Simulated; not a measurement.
Reactions of `N[SiH](Br)C=O`.

Isolated molecules relaxed with PBE0-D4/def2-TZVP; ΔE leaves out vibrations. CCSD(T)/CBS is the MP2 limit (def2-TZVPP, def2-QZVPP) plus CCSD(T) − MP2 in def2-TZVPP, frozen cores. Double bonds are as drawn, so ΔE can hold a change between cis and trans. DFT in def2-TZVPP. Elements past krypton have def2 core potentials. For As, Br, Ga, I outer-core shells are correlated without core-valence functions, which leaves a few kJ/mol of doubt a bond. Scalar relativity is left out up to krypton. Each species was taken in one conformer, which may not be the lowest.

```
                                                                          reaction  r2SCAN-D4 (kJ/mol)  PBE-D4 (kJ/mol)  CCSD(T)/CBS(def2) (kJ/mol)
                               `N[SiH](Br)C=O` + `CCSC` → `C[SiH](N)Br` + `CCSC=O`                -111             -105                         -94
`N[SiH](Br)C=O` + `[CH3][Ga]([CH3])[F]` → `N[SiH](F)Br` + `[CH3][Ga]([CH3])[CH]=O`                 -23              -17                         -29
                             `N[SiH](Br)C=O` + `N#CCF` → `N[SiH](Br)CF` + `N#CC=O`                  -1                0                           0
    `N[SiH](Br)C=O` + `[CH3][Al]([Cl])[I]` → `O=C[SiH2]Br` + `N[CH2][Al]([Cl])[I]`                 178              163                         178
         `N[SiH](Br)C=O` + `N/C(O)=N\[SiH3]` → `N[SiH]([SiH3])Br` + `N/C(O)=N\C=O`                 -23              -34                          -5
         `N[SiH](Br)C=O` + `C=C[SiH2][AsH2]` → `N[SiH]([AsH2])C=O` + `C=C[SiH2]Br`                  15               15                          12
                               `N[SiH](Br)C=O` + ethanol → `N[SiH](C=O)CO` + `CBr`                 156              149                         152
                   `N[SiH](Br)C=O` + `OCOC[SiH3]` → `N[SiH](Br)CO` + `O=COC[SiH3]`                -101              -97                         -91
```

Largest T1 diagnostic: 0.016, for `N/C(O)=N\C=O`.

Wall-clock times of runs on species here (5 to 13 atoms): PBE-D4/def2-TZVPP single point (25 runs), 1 to 6.5 s each on 2 to 4 threads, plus one NVIDIA H100 GPU for one of the runs; PBE0-D4/def2-TZVP vibrational analysis (16 runs), 23 s to 3.8 min each on 2 to 4 threads. They ran on various AMD EPYC, Arm Neoverse and Intel Xeon processors (where recorded). Some hosts and some GPUs were shared with other jobs. The program was a development build.
